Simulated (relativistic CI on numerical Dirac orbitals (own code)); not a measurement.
## Inner-shell lines of Bk66+

Calculated at this level of theory: Dirac-Coulomb-Breit CI, orbitals from a KLI potential per configuration, a model potential for QED, unscaled Slater integrals (own radial code, finite nucleus).

Configurations in the expansion (outside the closed core [Ne] 3s2 3d10): 3p⁶4s²4p, 3p⁵4s²4p4d, 3p⁵4s²4p5s, 3p⁵4s²4p5d, 3p⁶4s4p², 3p⁵4s4p²5s. Levels of other configurations are missing.

The table holds the strongest lines. The upper levels have an inner-shell vacancy. Auger decay, open to those above the ionisation limit, is not computed, and radiative decays to configurations outside the model are missing too. Absolute energies can be off by a few tenths of a per cent, so close lines can change order. LS names give the leading component, which can be well under half, for lower levels too. Brackets number the levels in order of energy.

| E (eV) | Upper | Lower | A (s⁻¹) | gA (s⁻¹) |
| --- | --- | --- | --- | --- |
| 4656.1 | 3p⁵4s²4p4d ²D5/2 [40] | 3p⁶4s²4p ²P°3/2 [3] | 1.66e+14 | 9.93e+14 |
| 4663.3 | 3p⁵4s²4p4d ²P3/2 [42] | 3p⁶4s²4p ²P°3/2 [3] | 1.34e+14 | 5.35e+14 |
| 4664.7 | 3p⁵4s²4p4d ²P1/2 [21] | 3p⁶4s²4p ²P°1/2 [1] | 4.29e+14 | 8.57e+14 |
| 4666.7 | 3p⁵4s²4p4d ²D3/2 [23] | 3p⁶4s²4p ²P°1/2 [1] | 4.18e+14 | 1.67e+15 |
| 4666.8 | 3p⁵4s²4p4d ²D5/2 [44] | 3p⁶4s²4p ²P°3/2 [3] | 2.39e+14 | 1.44e+15 |
| 4667.3 | 3p⁵4s²4p4d ²P1/2 [45] | 3p⁶4s²4p ²P°3/2 [3] | 2.58e+14 | 5.17e+14 |
| 4678.5 | 3p⁵4s²4p4d ²P3/2 [47] | 3p⁶4s²4p ²P°3/2 [3] | 2.72e+14 | 1.09e+15 |
| 4683.1 | 3p⁵4s²4p4d ²S1/2 [49] | 3p⁶4s²4p ²P°3/2 [3] | 1.72e+14 | 3.44e+14 |
| 5794.1 | 3p⁵4s²4p4d ²D3/2 [54] | 3p⁶4s²4p ²P°1/2 [1] | 1.62e+14 | 6.47e+14 |
| 5806.7 | 3p⁵4s²4p4d ⁴D3/2 [73] | 3p⁶4s²4p ²P°3/2 [3] | 9.83e+13 | 3.93e+14 |
| 5808.0 | 3p⁵4s²4p4d ²D5/2 [74] | 3p⁶4s²4p ²P°3/2 [3] | 1.62e+14 | 9.71e+14 |
| 5808.4 | 3p⁵4s²4p4d ⁴P1/2 [75] | 3p⁶4s²4p ²P°3/2 [3] | 1.68e+14 | 3.37e+14 |
| 5810.6 | 3p⁵4s²4p4d ²P1/2 [55] | 3p⁶4s²4p ²P°1/2 [1] | 1.71e+14 | 3.42e+14 |
| 6291.0 | 3p⁵4s²4p5d ²D3/2 [90] | 3p⁶4s²4p ²P°1/2 [1] | 1.54e+14 | 6.17e+14 |
| 6292.1 | 3p⁵4s²4p5d ²P1/2 [93] | 3p⁶4s²4p ²P°1/2 [1] | 2.25e+14 | 4.51e+14 |
| 6292.9 | 3p⁵4s²4p5d ²D3/2 [94] | 3p⁶4s²4p ²P°1/2 [1] | 7.49e+13 | 3.00e+14 |
| 6296.3 | 3p⁵4s²4p5d ²D5/2 [150] | 3p⁶4s²4p ²P°3/2 [3] | 1.74e+14 | 1.05e+15 |
| 6296.5 | 3p⁵4s²4p5d ²P3/2 [151] | 3p⁶4s²4p ²P°3/2 [3] | 2.14e+14 | 8.58e+14 |
| 6298.4 | 3p⁵4s²4p5d ²S1/2 [152] | 3p⁶4s²4p ²P°3/2 [3] | 2.35e+14 | 4.69e+14 |
| 7479.5 | 3p⁵4s²4p5d ²D5/2 [215] | 3p⁶4s²4p ²P°3/2 [3] | 1.04e+14 | 6.27e+14 |

The calculation behind this needed 0.67 s on one thread (processor not recorded).
